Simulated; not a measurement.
All-electron atom: Rg I in [Rn] 5f14 6d10 7s1 (a chosen configuration; the ground configuration is not known). Calculated with a radial shooting solver on a logarithmic mesh with Libxc functionals: scalar-relativistic Kohn-Sham, XLYP, spin-polarised, spherical densities, finite nucleus; open shells are filled with parallel spins first (spin-orbit coupling, left out, can overturn this in heavy ions); Fermi nuclear charge, rms radius 6.05 fm (estimated from 0.836 A^(1/3) + 0.57 fm).

Local quantities along the radius. ELF = 1/(1 + alpha^2) is the electron localisation function; alpha = (tau - tau_W)/tau_unif compares the Pauli kinetic energy density with that of the uniform gas (summed over spins); r v_xc is r times the local exchange-correlation potential of spin up (hartree bohr). tau is taken from the large components.

r (bohr)	ELF	alpha	r v_xc
0.001349	0.999	0.02373	-0.2504
0.001571	0.999	0.02780	-0.2690
0.001843	0.999	0.03338	-0.2902
0.002163	0.998	0.04083	-0.3129
0.002518	0.997	0.05044	-0.3354
0.002955	0.996	0.06450	-0.3599
0.00344	0.993	0.08354	-0.3834
0.004037	0.987	0.1129	-0.4077
0.0047	0.977	0.1548	-0.4298
0.005515	0.953	0.2226	-0.4511
0.006421	0.906	0.3228	-0.4688
0.007535	0.809	0.4859	-0.4846
0.008842	0.654	0.7272	-0.4976
0.01029	0.490	1.020	-0.5087
0.01208	0.369	1.308	-0.5216
0.01406	0.334	1.413	-0.5417
0.0165	0.383	1.270	-0.5841
0.01921	0.498	1.005	-0.6493
0.02255	0.637	0.7549	-0.7287
0.02625	0.727	0.6125	-0.7973
0.0308	0.755	0.5702	-0.8517
0.03614	0.704	0.6482	-0.8825
0.04208	0.573	0.8637	-0.8909
0.04938	0.407	1.207	-0.8897
0.05749	0.348	1.369	-0.9094
0.06746	0.437	1.134	-1.002
0.07853	0.596	0.8238	-1.126
0.09216	0.692	0.6675	-1.221
0.1073	0.658	0.7210	-1.246
0.1259	0.484	1.033	-1.214
0.1478	0.340	1.395	-1.184
0.172	0.412	1.195	-1.275
0.2019	0.613	0.7942	-1.445
0.235	0.704	0.6492	-1.523
0.2758	0.635	0.7589	-1.474
0.321	0.415	1.187	-1.347
0.3767	0.291	1.559	-1.254
0.4386	0.451	1.104	-1.363
0.5147	0.634	0.7596	-1.497
0.604	0.631	0.7647	-1.510
0.7031	0.534	0.9350	-1.446
0.8251	0.445	1.117	-1.364
0.9606	0.450	1.106	-1.313
1.127	0.516	0.9678	-1.281
1.312	0.554	0.8970	-1.243
1.54	0.536	0.9304	-1.187
1.793	0.488	1.023	-1.125
2.104	0.433	1.145	-1.051
2.469	0.372	1.299	-0.9609
2.874	0.299	1.533	-0.8583
3.373	0.203	1.982	-0.7396
3.927	0.113	2.799	-0.6310
4.608	0.046	4.547	-0.5345
5.364	0.015	8.195	-0.4743
6.295	0.003	17.82	-0.4105
7.329	0.000	44.76	-0.2389
8.6	0.000	144.8	-0.1411

On this mesh the ELF has minima near r = 0.014, 0.057, 0.15, 0.38, 0.83 bohr, which separate the shells, and maxima near 0.031 (0.75), 0.092 (0.69), 0.23 (0.70), 0.51 (0.63), 1.3 (0.55).

The calculation behind this needed 0.53 s on one thread (processor not recorded).
